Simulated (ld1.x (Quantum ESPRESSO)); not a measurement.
# Configuration tests for manganese (Mn) (RRKJ)

```
Element                 : manganese (Mn)
Generator               : ld1.x (Quantum ESPRESSO) 7.5
Type                    : norm-conserving RRKJ (Kleinman–Bylander form)
Functional              : PBE
Relativity              : scalar-relativistic
Frozen core             : [Ne]
Valence charge          : 15
Reference configuration : 3s2 3p6 3d5 4s1.5 4p0 (charge +0.5)
Partial waves           : 3s (bound): rc 1.02 bohr; 3p (bound): rc 1.20 bohr; 3d (bound): rc 2.28 bohr
Local potential         : all-electron potential smoothed inside 0.86 bohr (lloc = -1)
Core correction         : Bessel-smoothed model core, default radius (core density twice the valence density)
rho0                    : 0.02
```

Occupied shells without a wave of their own: 4s. They enter only through the test configuration that unscreens the potential, and ld1.x also counts them in the model core charge.

Energies are relative to the spin-unpolarised reference configuration 3s2 3p6 3d5 4s1.5 4p0; without spin polarisation the order of configurations can differ from experiment.

ld1.x takes every shell without a wave as core, so the model core holds the 4s electrons as well and exchange and correlation see them twice. This cancels in the reference configuration, but the file is broken for other ones, and its errors say nothing about a proper core correction.

```json
{"valence configuration": "3s2 3p6 3d5 4s2 4p0", "charge": "0", "ΔE all-electron (eV)": "-3.361", "error AE − PS (meV)": "+7.5"}
{"valence configuration": "3s2 3p6 3d5 4s1 4p0", "charge": "+1", "ΔE all-electron (eV)": "5.055", "error AE − PS (meV)": "-83"}
{"valence configuration": "3s2 3p6 3d5 4s0 4p0", "charge": "+2", "ΔE all-electron (eV)": "20.654", "error AE − PS (meV)": "-535"}
{"valence configuration": "3s2 3p6 3d6 4s1 4p0", "charge": "0", "ΔE all-electron (eV)": "-3.718", "error AE − PS (meV)": "+82"}
{"valence configuration": "3s2 3p6 3d5 4s1 4p1", "charge": "0", "ΔE all-electron (eV)": "0.497", "error AE − PS (meV)": "-74"}
{"valence configuration": "3s2 3p6 3d4 4s0 4p0", "charge": "+3", "ΔE all-electron (eV)": "53.174", "error AE − PS (meV)": "-596"}
{"valence configuration": "3s2 3p6 3d6 4s0 4p0", "charge": "+1", "ΔE all-electron (eV)": "3.452", "error AE − PS (meV)": "-14"}
```

Levels in the configuration 3s2 3p6 3d5 4s1 4p0:

| level | all-electron (eV) | pseudo (eV) |
| --- | --- | --- |
| 3s | -94.103 | -94.261 |
| 3p | -62.830 | -62.981 |
| 3d | -14.908 | -15.049 |
| 4s | -11.877 | -12.131 |

The calculation behind this needed 1.6 s of wall time on one thread (processor not recorded).
